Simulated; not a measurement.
Values are calculated unless marked as measured or tabulated.
Question: Species: Fm3+. Configuration: [Rn] 5f11. Code: a radial shooting solver on a logarithmic mesh with Libxc functionals. Model: scalar-relativistic Kohn-Sham, SCAN, spin-polarised, spherical densities, finite nucleus; open shells are filled with parallel spins first (spin-orbit coupling, left out, can overturn this in heavy ions); meta-GGA in the generalised Kohn-Sham scheme; Fermi nuclear charge, rms radius 5.89 fm (estimated from 0.836 A^(1/3) + 0.57 fm). Some entries of the table are withheld. Estimate them.

orbital  occ.  eigenvalue (eV)  r(max) (bohr)
1s down     1        -142735.9       0.006917
1s up       1        -142735.9       0.006917
2s up       1        -27646.60        0.04222
2s down     1        -27646.56        0.04222
2p up       3        -22224.21        0.03707
2p down     3        -22224.18        0.03707
3s up       1        -7201.536         0.1202
3s down     1        -7201.155         0.1202
3p up       3        -5720.108         0.1252
3p down     3        -5719.661         0.1251
3d up       5        -4593.149         0.1030
3d down     5        -4592.737         0.1030
4s up       1        -1951.670         0.2669
4s down     1        -1951.355         0.2669
4p up       3        -1468.181         0.2891
4p down     3        -1467.912         0.2891
4d up       5        -1036.765         0.2917
4d down     5        -1036.432         0.2917
4f up       7        -601.9155         0.2499
4f down     7        -601.3733         0.2499
5s up       1        -472.8258         0.5434
5s down     1        -471.1056         0.5431
5p up       3        -318.5283         0.6091
5p down     3        -316.3668         0.6082
5d up       5        -170.4326         0.6772
5d down     5        -168.1505         0.6761
6s up       1              (1)            (2)
6s down     1              (3)            (4)
6p up       3         -53.7855          1.378
6p down     3         -52.8824          1.383
5f up       7         -35.8138            (5)
5f down     4         -33.8904            (6)

Answer: 
(1) 6s up eigenvalue (eV): -89.4986
(2) 6s up r(max) (bohr): 1.139
(3) 6s down eigenvalue (eV): -88.6072
(4) 6s down r(max) (bohr): 1.137
(5) 5f up r(max) (bohr): 0.8194
(6) 5f down r(max) (bohr): 0.8233

Time and hardware: the run behind this took 0.36 s on one thread (processor not recorded).
